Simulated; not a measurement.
Relaxation of AlFH$_{7}$HfNO$_{3}$ (14 atoms, charge 0, multiplicity 1), to a largest force component of 0.03 eV/Å in at most 50 steps.

Theory: RHF/def2-SVP.

```xyz
14
Properties=species:S:1:pos:R:3
Hf 0.491 -0.330 -0.116
O -0.992 -0.491 2.782
H -1.886 -0.798 2.791
N 1.872 -0.396 -1.626
H 2.101 -1.173 -2.221
H 2.417 0.398 -1.918
F 0.895 1.409 0.624
O -1.289 -0.475 -0.877
H -2.062 -0.478 -1.407
O 0.824 -1.997 1.002
Al 1.343 -3.546 1.433
H 2.190 -4.409 0.421
H 0.913 -4.099 2.847
H -0.443 -1.284 2.670
```

Task: Where does it end, and by what steps?

Result: It did not converge within its limit. The force dipped under the threshold on the way, but the program's further checks kept it going. After 49 steps the energy has fallen by 0.512 eV; H14 moved furthest, 1.83 Å. Joined: Hf1–O2 (3.26 → 2.44 Å).

| step | energy less start (eV) | largest force component (eV/Å) | accepted |
| --- | --- | --- | --- |
| 0 | 0.0000 | 0.982 | yes |
| 2 | -0.1755 | 1.967 | yes |
| 4 | -0.3281 | 1.209 | yes |
| 6 | -0.4084 | 0.404 | yes |
| 8 | -0.4289 | 0.528 | yes |
| 10 | -0.4394 | 0.381 | yes |
| 12 | -0.4123 | 1.434 | no |
| 14 | -0.4568 | 0.358 | yes |
| 16 | -0.4668 | 0.585 | yes |
| 18 | -0.4757 | 0.145 | yes |
| 20 | -0.4817 | 0.246 | yes |
| 22 | -0.4863 | 0.099 | yes |
| 24 | -0.4876 | 0.063 | yes |
| 26 | -0.4899 | 0.191 | yes |
| 28 | -0.4930 | 0.147 | yes |
| 30 | -0.4966 | 0.067 | yes |
| 32 | -0.4994 | 0.188 | yes |
| 34 | -0.5027 | 0.086 | yes |
| 36 | -0.5059 | 0.040 | yes |
| 38 | -0.5072 | 0.018 | yes |
| 40 | -0.5070 | 0.229 | no |
| 42 | -0.5080 | 0.054 | yes |
| 44 | -0.5094 | 0.070 | yes |
| 46 | -0.5104 | 0.081 | yes |
| 48 | -0.5119 | 0.099 | yes |
| 49 | -0.5056 | 0.289 | no |

```xyz
14
Properties=species:S:1:pos:R:3
Hf 0.441 -0.591 0.225
O -1.015 -0.522 2.180
H -0.918 0.258 2.710
N 1.595 -0.281 -1.455
H 1.989 -0.996 -2.042
H 1.867 0.612 -1.828
F 0.929 1.049 1.189
O -1.418 -0.686 -0.487
H -1.820 -0.709 -1.338
O 1.099 -2.340 0.829
Al 1.673 -3.839 1.361
H 2.339 -4.826 0.312
H 1.522 -4.243 2.886
H -1.909 -0.555 1.862
```

Time of the run: 2.2 min on 4 threads of Arm Neoverse V1 (shared host), peak memory 0.45 GiB.
